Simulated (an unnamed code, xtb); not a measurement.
PBE against PBE0 for Si(Me)3(OH) (SMILES C[Si](C)(C)O), multiplicity 1. Each level is taken at its own relaxed geometries (xtb for GFN2-xTB; the unnamed code for the rest; where no basis is named, def2-TZVP; DFT functionals carry a dispersion term only where D3 is named).

The structure compared is the lowest at PBE0 among those that both levels reach and that pass the checks made (modes over 15 cm⁻¹, clear bonding, no singlet with degenerate open orbitals and, where defined, T1 under 0.022 for singlets or 0.03 for open shells and <S²> within 0.1 of the pure value). Its geometry at PBE0:

```xyz
15

C     -1.1360     1.2939     0.4251
Si     0.0655     0.0482    -0.2877
C      1.5746    -0.0587     0.8143
C     -0.7390    -1.6202    -0.4838
O      0.5062     0.4888    -1.8267
H     -1.4670     0.9948     1.4239
H     -0.6803     2.2844     0.5148
H     -2.0220     1.3892    -0.2079
H      1.3039    -0.3880     1.8216
H      2.0707     0.9117     0.9100
H      2.3025    -0.7686     0.4130
H     -1.6087    -1.5567    -1.1423
H     -0.0404    -2.3390    -0.9191
H     -1.0726    -2.0140     0.4800
H      0.9426     1.3341    -1.9351
```
Charge 0, spin multiplicity 1.

```tsv
quantity	GFN2-xTB	PBE	PBE0	PBE − PBE0
mean C–H bond (Å)	1.086	1.100	1.093	+0.007
mean C–Si bond (Å)	1.904	1.880	1.869	+0.012
mean O–H bond (Å)	0.953	0.969	0.957	+0.011
mean O–Si bond (Å)	1.640	1.679	1.660	+0.019
highest mode (cm⁻¹)	3669	3768	3930	-162
harmonic zero-point energy (kcal/mol)	77.79	75.85	78.07	-2.22
```

The ab initio and DFT runs are restricted. Only some starts were tried; other isomers or loose complexes may lie lower. Modes are matched by rank, not by symmetry. 

PBE0 is itself an approximate functional, so these are differences between two approximations. Differences are taken before rounding.
Bonds are judged by distance (1.2 times the sum of covalent radii, 1.32 for bridging hydrogen, 1.5 where pieces are held stiffly; atoms across a flat four-ring of two O, N, S or halogen bridges, and doubly bridged s-block atoms, are not joined).
